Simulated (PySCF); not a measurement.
Radial density of Pu⁷³⁺ (plutonium, charge +73)

M06-2X, [Ar] 3d3, high-spin 4F determinant. Calculation: PySCF 2.14, in an uncontracted even-tempered set (16 s from 24 bohr⁻², ratio 2.5; 10 p from 31 bohr⁻², ratio 2.5; 7 d from 31 bohr⁻², ratio 2.5; 4 f from 110 bohr⁻², ratio 2.7; 3 g from 170 bohr⁻², ratio 2.7); no relativity, point nucleus.

| r (bohr) | 4πr²ρ (e/bohr) | 4πr²(ρα − ρβ) |
| --- | --- | --- |
| 0.000271 | 0.5246 | 0.0000 |
| 0.000456 | 1.433 | 0.0000 |
| 0.000767 | 3.826 | -0.0001 |
| 0.00129 | 9.811 | -0.0003 |
| 0.00217 | 23.53 | -0.0007 |
| 0.00365 | 50.45 | -0.0015 |
| 0.00614 | 89.86 | -0.0024 |
| 0.0103 | 119.7 | 0.0018 |
| 0.0174 | 114.6 | 0.0760 |
| 0.0292 | 126.1 | 0.8985 |
| 0.0491 | 157.0 | 6.3934 |
| 0.0826 | 90.51 | 21.5659 |
| 0.139 | 92.85 | 21.3055 |
| 0.234 | 18.99 | 2.7723 |
| 0.393 | 0.1756 | 0.0222 |

A non-relativistic calculation at this Z misses sizeable relativistic shifts. Spin-orbit coupling is strong in this species (close to jj coupling), so the high-spin LS determinant is a model state, not a physical level.

Question: Where is the radial spin density 4πr²(ρα − ρβ) most negative, and why is it negative at all?

Answer: Around r = 0.00614 bohr, down to -0.0024 e/bohr: exchange with the open shell polarises the paired shells in an unrestricted calculation.
